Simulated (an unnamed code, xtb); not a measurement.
**Two structures of FH2InMg**

Structure I: a singlet given by its coordinates. Structure II: `[F][Mg][InH2]`, a singlet. Both are isolated molecules in the gas phase, relaxed with B3LYP-D4/def2-TZVP.

I (Å):

```yaml
atoms:
  - { symbol: F, position_ang: [0.0211, 0.7591, -2.0433] }
  - { symbol: In, position_ang: [-0.4689, -1.5533, -1.5902] }
  - { symbol: Mg, position_ang: [1.2921, 0.5670, -0.7193] }
  - { symbol: H, position_ang: [-1.7929, -1.9656, -2.7221] }
  - { symbol: H, position_ang: [2.5283, 1.2111, 0.2330] }
```

Close contacts (Å): F1–In2 2.41, F1–Mg3 1.85, In2–Mg3 2.89, In2–H4 1.79, Mg3–H5 1.69.

II (Å):

```xyz
5

F    -1.2594    2.1222   -3.3917
In    0.8011   -0.9245   -0.7485
Mg   -0.4574    0.9347   -2.3624
H     0.8132   -2.6391   -1.0882
H     1.6623   -0.5027    0.7129
```

Question: Estimate E(II) − E(I) at the level CCSD(T)/def2-TZVPP.

Answer: Calculated at CCSD(T)/def2-TZVPP: E(II) − E(I) = −1.24 kcal/mol, so structure II lies lower.

How the difference moves with the method:

```csv
level,geometry,E(II) − E(I) (kcal/mol),departure from the last row (kcal/mol),"job, with rough time for the two"
B3LYP-D4/def2-TZVP,B3LYP-D4/def2-TZVP,+1.83,+3.07,"optimisation, 34 s"
HF/def2-TZVPP,B3LYP-D4/def2-TZVP,−3.02,−1.78,part of the CCSD(T) run
MP2/def2-TZVPP,B3LYP-D4/def2-TZVP,−1.45,−0.21,part of the CCSD(T) run
CCSD(T)/def2-TZVPP,B3LYP-D4/def2-TZVP,−1.24,,"single point, 74 s"
```

B3LYP-D4/def2-TZVP puts the two in the other order. The largest departure from CCSD(T)/def2-TZVPP is that of B3LYP-D4/def2-TZVP, 3.07 kcal/mol. Levels run at GFN2-xTB geometries aren't shown.

With harmonic frequencies from B3LYP-D4/def2-TZVP (ideal gas, rigid rotor, one conformer each, 298.15 K, 1 atm): on the last row, ΔE + ΔZPE = −0.61, ΔH = −0.56, ΔG = −0.38 kcal/mol. In free energy the two are nearly level.

The correlated steps freeze 6 core orbitals; the filled d shell of In is correlated; the last core shell of Mg is correlated, in a basis made for valence electrons. Atoms past krypton carry core potentials in the def2 sets and no spin–orbit term is included. Run with the unnamed code; the last row on 2 threads of Arm Neoverse V1 on a shared host.
